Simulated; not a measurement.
Species: Os+. Configuration: [Xe] 4f14 5d6 6s1. Calculated with a radial shooting solver on a logarithmic mesh with Libxc functionals: scalar-relativistic Kohn-Sham, PBE, spin-unpolarised, spherical densities, point nucleus.

Local quantities along the radius. ELF = 1/(1 + alpha^2) is the electron localisation function; alpha = (tau - tau_W)/tau_unif compares the Pauli kinetic energy density with that of the uniform gas. tau is taken from the large components.

```
   r/bohr * ELF (the largest magnitude, 0.999, reaches the edge; | marks zero)
  0.00104 |                                                      *
 0.001398 |                                                      *
 0.001895 |                                                      *
 0.002568 |                                                      *
 0.003481 |                                                      *
 0.004717 |                                                      *
 0.006342 |                                                      *
 0.008595 |                                                     *
  0.01165 |                                                  *
  0.01579 |                                      *
  0.02123 |                     *
  0.02877 |                  *
  0.03899 |                               *
  0.05284 |                                        *
  0.07161 |                               *
  0.09627 |                  *
   0.1305 |                              *
   0.1768 |                                      *
   0.2397 |                  *
   0.3222 |                      *
   0.4367 |                                      *
   0.5918 |                            *
   0.8021 |                  *
    1.087 |                              *
    1.461 |                            *
    1.981 |                *
    2.684 |            *
    3.638 |       *
    4.891 |  *
    6.629 *
```

On this mesh the ELF has minima near r = 0.025, 0.096, 0.28, 0.80 bohr, which separate the shells, and maxima near 0.053 (0.74), 0.18 (0.71), 0.44 (0.71), 1.3 (0.60).

Cost: the run behind this needed 0.17 s on one thread of Intel Xeon Platinum 8375C. The host was shared with other jobs, which can slow a run.
